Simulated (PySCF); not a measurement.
**`C=C(/C(Cl)=C\F)C(F)(F)F`: 4 charge schemes on one density**

Compound: C5H3ClF4.
Geometry (GFN2-xTB, Å), atoms numbered from 1 in this order:
```xyz
13
C5H3ClF4 angstrom
C     -1.255    1.332   -0.358
C     -0.418    0.347   -0.042
C      1.028    0.521    0.089
Cl     1.562    2.137    0.386
C      1.986   -0.405   -0.003
F      1.751   -1.685   -0.272
C     -0.972   -1.043    0.203
F     -0.404   -1.649    1.253
F     -2.288   -1.009    0.461
F     -0.825   -1.850   -0.856
H     -2.315    1.167   -0.439
H     -0.893    2.328   -0.545
H      3.039   -0.191    0.107
```

Density: PBE0/pcSseg-1 (PySCF); schemes: Mulliken, IAO, Hirshfeld and ESP-fitted. The structure is a single GFN2-xTB conformer in the gas phase; no vibrational or solvent corrections.

Do the Mulliken, IAO, Hirshfeld and ESP-fitted schemes agree on where the charge is highest?

All schemes agree: Mulliken C7 (+0.915); IAO C7 (+0.804); Hirshfeld C7 (+0.257); ESP-fitted C7 (+0.438).

At which atom do the 4 schemes differ most?

At C7: from +0.257 (Hirshfeld) to +0.915 e (Mulliken), 0.658 e apart.

Tabulate the Mulliken, IAO, Hirshfeld and ESP-fitted charges.

In e:

| atom | environment | Mulliken | IAO | Hirshfeld | ESP-fitted |
| --- | --- | --- | --- | --- | --- |
| C1 | terminal =CH2 carbon | +0.033 | -0.266 | -0.076 | -0.445 |
| C2 | fully substituted alkene carbon | -0.378 | -0.062 | -0.043 | +0.221 |
| C3 | vinylic C–Cl carbon | -0.259 | -0.077 | -0.018 | -0.315 |
| Cl4 | vinyl chlorine | -0.073 | -0.010 | +0.004 | -0.025 |
| C5 | vinylic C–F carbon | +0.400 | +0.148 | +0.041 | +0.184 |
| F6 | vinyl fluorine | -0.247 | -0.238 | -0.059 | -0.133 |
| C7 | CF3 carbon | +0.915 | +0.804 | +0.257 | +0.438 |
| F8 | fluorine of a CF3 group | -0.265 | -0.274 | -0.092 | -0.148 |
| F9 | fluorine of a CF3 group | -0.271 | -0.281 | -0.084 | -0.179 |
| F10 | fluorine of a CF3 group | -0.267 | -0.274 | -0.099 | -0.161 |
| H11 | vinylic hydrogen | +0.138 | +0.179 | +0.057 | +0.208 |
| H12 | vinylic hydrogen | +0.146 | +0.174 | +0.049 | +0.222 |
| H13 | vinylic hydrogen | +0.127 | +0.175 | +0.065 | +0.134 |

Mean size of the charges over all atoms: Mulliken 0.271 e, IAO 0.228 e, ESP-fitted 0.216 e, Hirshfeld 0.073 e. Each set sums to the total charge, 0, to within 0.001 e. The ESP scheme is a least-squares fit of atom-centred charges to the potential on four shells outside the van der Waals surface, with the total charge fixed. The Mulliken scheme counts on each atom the diagonal of the density matrix times the overlap matrix over that atom's basis functions.

Sum the charges by element, for elements with more than one atom.

```
element  atoms  Mulliken     IAO  Hirshfeld  ESP-fitted
      C      5    +0.712  +0.548     +0.160      +0.083
      F      4    -1.050  -1.066     -0.334      -0.622
      H      3    +0.411  +0.529     +0.170      +0.564
```

How many electrons does the ESP-fitted scheme count on F6?

Z − q = 9 − (-0.133) = 9.133.

How closely do the schemes follow one another over all atoms?

Correlation coefficient and root-mean-square difference: IAO with Hirshfeld 0.99, 0.202 e; Mulliken with Hirshfeld 0.91, 0.263 e; Mulliken with IAO 0.90, 0.154 e; IAO with ESP-fitted 0.83, 0.166 e; Hirshfeld with ESP-fitted 0.78, 0.181 e; Mulliken with ESP-fitted 0.64, 0.267 e.

Run time: the PBE0/pcSseg-1 NMR shielding run behind this (13 atoms in its input) took 37 s on one thread (processor not recorded).
